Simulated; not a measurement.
Values are calculated unless marked as measured or tabulated.
Neutral tennessine, configuration [Rn] 5f14 6d8 7s2 7p5 7d2 (a chosen configuration; the ground configuration is not known). Code: a radial shooting solver on a logarithmic mesh with Libxc functionals. Model: Dirac Kohn-Sham, exchange-only B88, spin-unpolarised, spherical densities, finite nucleus; open shells are shared between the two j in proportion to 2j + 1; Fermi nuclear charge, rms radius 6.13 fm (estimated from 0.836 A^(1/3) + 0.57 fm). Some entries of the table are withheld. Estimate them.

orbital     occ.  eigenvalue (hartree)  <r^2> (bohr^2)
1s1/2          2             -7946.356       0.0001198
2s1/2          2             -1652.274             (1)
2p1/2          2             -1618.974             (2)
2p3/2          4             -1103.413             (3)
3s1/2          2                   (4)         0.01127
3p1/2          2                   (5)        0.009705
3p3/2          4                   (6)         0.01569
3d3/2          4             -274.2022         0.01141
3d5/2          6             -254.0680         0.01290
4s1/2          2             -131.6441             (7)
4p1/2          2             -122.3409         0.04864
4p3/2          4             -86.00483         0.07235
4d3/2          4             -71.17292         0.06809
4d5/2          6             -65.62135         0.07464
4f5/2          6             -46.22879         0.06289
4f7/2          8             -44.57159         0.06572
5s1/2          2             -36.40380          0.1929
5p1/2          2             -32.07856          0.1976
5p3/2          4             -21.32300          0.2886
5d3/2          4             -14.93109          0.3188
5d5/2          6             -13.46273          0.3490
6s1/2          2              -8.02309          0.7537
6p1/2          2              -6.33954          0.8335
5f5/2          6              -5.80735          0.4421
5f7/2          8              -5.47027          0.4626
6p3/2          4              -3.79108           1.278
6d3/2        3.2              -1.72791           1.824
6d5/2        4.8              -1.48050           2.046
7s1/2          2              -1.23575           3.579
7p1/2    1.66667              -0.76764           4.602
7p3/2    3.33333              -0.38059           8.091
7d3/2        0.8              -0.03463           34.27
7d5/2        1.2              -0.02524           44.90

Answer. 
(1) 2s1/2 <r^2> (bohr^2): 0.001683
(2) 2p1/2 <r^2> (bohr^2): 0.001050
(3) 2p3/2 <r^2> (bohr^2): 0.002197
(4) 3s1/2 eigenvalue (hartree): -448.1339
(5) 3p1/2 eigenvalue (hartree): -430.0163
(6) 3p3/2 eigenvalue (hartree): -304.3707
(7) 4s1/2 <r^2> (bohr^2): 0.05069

Run time: the calculation behind this took 0.31 s of wall time on one thread (processor not recorded).
